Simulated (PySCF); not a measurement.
Isomers of C4HClN2O. Computed with TDDFT wB97X-D/def2-SVPD, vertical, gas phase, core orbitals frozen in the response in PySCF 2.14.0, density-fitted response routines. Geometries: GFN2-xTB; one conformer of each isolated species. Triplets are in the Tamm–Dancoff approximation.

A. `N#Cc1nc(Cl)co1`
B. `N#Cc1cc(Cl)on1`
C. `N#Cc1ncc(Cl)o1`
D. `C#Cc1noc(Cl)n1`

Lowest singlet levels (six at most, fewer where fewer were computed) with oscillator strengths:

1. 5.67 eV (f 0.001); 5.93 eV (f 0.004); 5.94 eV (f 0.112); 6.45 eV (f 0.000); 6.65 eV (f 0.248); 6.87 eV (f 0.004); T1 3.93 eV
2. 5.26 eV (f 0.261); 5.93 eV (f 0.002); 6.52 eV (f 0.000); 6.85 eV (f 0.035); 6.86 eV (f 0.000); 7.24 eV (f 0.315); T1 3.49 eV
3. 5.26 eV (f 0.416); 5.74 eV (f 0.002); 6.31 eV (f 0.000); 6.88 eV (f 0.000); 6.97 eV (f 0.060); 7.07 eV (f 0.000); T1 3.44 eV
4. 5.88 eV (f 0.132); 5.98 eV (f 0.004); 6.61 eV (f 0.061); 6.93 eV (f 0.000); 7.01 eV (f 0.000); 7.18 eV (f 0.386); T1 3.93 eV

Problem. Match each spectrum to its molecule.

Solution. 1 = D, 2 = A, 3 = C, 4 = B.
- A: S1 at 5.26 eV, HOMO→LUMO (96%); Löwdin shares by element: HOMO carbon 56% or more, chlorine 19% (atoms not listed hold the other 25%); LUMO nitrogen 34%, carbon 18% or more, oxygen 15% (atoms not listed hold the other 34%); HOMO -9.72 and LUMO -0.59 eV; point group Cs, 2 of its 6 listed states under f = 0.0005.
- B: S1 at 5.88 eV, HOMO→LUMO (91%); Löwdin shares by element: HOMO carbon 39% or more, nitrogen 24% or more, chlorine 24%; LUMO nitrogen 40%, carbon 18% or more, oxygen 14% (atoms not listed hold the other 28%); HOMO -10.30 and LUMO -0.38 eV; point group Cs, 2 of its 6 listed states under f = 0.0005.
- C: S1 at 5.26 eV, HOMO→LUMO (96%); Löwdin shares by element: HOMO carbon 54% or more, chlorine 18% (atoms not listed hold the other 27%); LUMO nitrogen 34%, carbon 18% or more, oxygen 14% (atoms not listed hold the other 35%); HOMO -9.63 and LUMO -0.53 eV; point group Cs, 3 of its 6 listed states under f = 0.0005.
- D: S1 at 5.67 eV, HOMO-1→LUMO (81%), HOMO-1→LUMO+1 (12%); Löwdin shares by element: HOMO carbon 50% or more, nitrogen 24% or more (atoms not listed hold the other 25%); LUMO carbon 29% or more, nitrogen 26% or more, oxygen 14% (atoms not listed hold the other 32%); HOMO -10.03 and LUMO -0.04 eV; point group Cs, 1 of its 6 listed states under f = 0.0005.
A and C have S1 within 0.01 eV of each other; their strongest listed levels stand at 7.24 eV (f 0.315) and 5.26 eV (f 0.416).

Timing: 4 timed runs behind this (TDDFT wB97X-D/def2-SVPD; inputs of 9 atoms) took 48 to 52 s of wall time each, on one thread (processor not recorded).
